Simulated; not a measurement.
Results of a calculation; reference values are marked as such.
Pt, 78 electrons, occupied as [Xe] 4f14 5d9 6s1 (the NIST ground configuration).

Level of theory: scalar-relativistic Kohn-Sham, BLYP, spin-polarised, spherical densities, point nucleus; open shells are filled with parallel spins first (spin-orbit coupling, left out, can overturn this in heavy ions) (a radial shooting solver on a logarithmic mesh with Libxc functionals).

Energy parts (hartree):
part                       energy
total                 -18414.5311
kinetic                20543.6393
electron-nucleus      -45765.0534
Hartree                 7162.0476
exchange-correlation    -355.1646

Orbitals (lengths in bohr, moments of r in powers of bohr):
| orbital | occ. | eigenvalue (hartree) | <r^4> | <r> | <1/r> | <r^2> |
|---|---|---|---|---|---|---|
| 1s up | 1 | -2882.869 | 4.512e-07 | 0.01714 | 94.03 | 0.0004058 |
| 1s down | 1 | -2882.868 | 4.512e-07 | 0.01714 | 94.03 | 0.0004058 |
| 2s up | 1 | -506.4386 | 0.00006650 | 0.07234 | 22.03 | 0.006199 |
| 2s down | 1 | -506.4361 | 0.00006650 | 0.07234 | 22.03 | 0.006199 |
| 2p up | 3 | -438.8539 | 0.00005363 | 0.06522 | 19.67 | 0.005201 |
| 2p down | 3 | -438.8519 | 0.00005363 | 0.06522 | 19.67 | 0.005201 |
| 3s up | 1 | -118.9475 | 0.002413 | 0.1871 | 8.164 | 0.04003 |
| 3s down | 1 | -118.9463 | 0.002413 | 0.1871 | 8.164 | 0.04003 |
| 3p up | 3 | -99.27156 | 0.002641 | 0.1882 | 7.465 | 0.04106 |
| 3p down | 3 | -99.27033 | 0.002641 | 0.1882 | 7.465 | 0.04106 |
| 3d up | 5 | -77.95071 | 0.002031 | 0.1704 | 7.032 | 0.03401 |
| 3d down | 5 | -77.94884 | 0.002031 | 0.1704 | 7.032 | 0.03401 |
| 4s up | 1 | -25.54820 | 0.05461 | 0.4150 | 3.493 | 0.1944 |
| 4s down | 1 | -25.54548 | 0.05461 | 0.4150 | 3.493 | 0.1944 |
| 4p up | 3 | -19.09702 | 0.07305 | 0.4419 | 3.158 | 0.2220 |
| 4p down | 3 | -19.09437 | 0.07303 | 0.4419 | 3.157 | 0.2220 |
| 4d up | 5 | -11.26871 | 0.1023 | 0.4683 | 2.826 | 0.2535 |
| 4d down | 5 | -11.26563 | 0.1023 | 0.4682 | 2.826 | 0.2535 |
| 5s up | 1 | -3.74699 | 1.515 | 0.9524 | 1.418 | 1.018 |
| 5s down | 1 | -3.73039 | 1.506 | 0.9512 | 1.420 | 1.016 |
| 4f up | 7 | -2.57112 | 0.2229 | 0.5165 | 2.389 | 0.3252 |
| 4f down | 7 | -2.56677 | 0.2214 | 0.5160 | 2.390 | 0.3245 |
| 5p up | 3 | -2.06335 | 2.933 | 1.105 | 1.199 | 1.384 |
| 5p down | 3 | -2.04236 | 2.907 | 1.103 | 1.202 | 1.378 |
| 5d up | 5 | -0.23351 | 26.87 | 1.705 | 0.7847 | 3.541 |
| 6s up | 1 | -0.21961 | 159.4 | 2.908 | 0.4367 | 9.739 |
| 5d down | 4 | -0.20456 | 28.24 | 1.707 | 0.7866 | 3.570 |
| 6s down | 0 | -0.19184 | 184.9 | 2.987 | 0.4270 | 10.34 |

The highest occupied level is 5d down at -5.566 eV. The density falls to 0.001 e/bohr^3 at r = 4.36 bohr.

Timing: the calculation behind this took 0.33 s of wall time on one thread (processor not recorded).
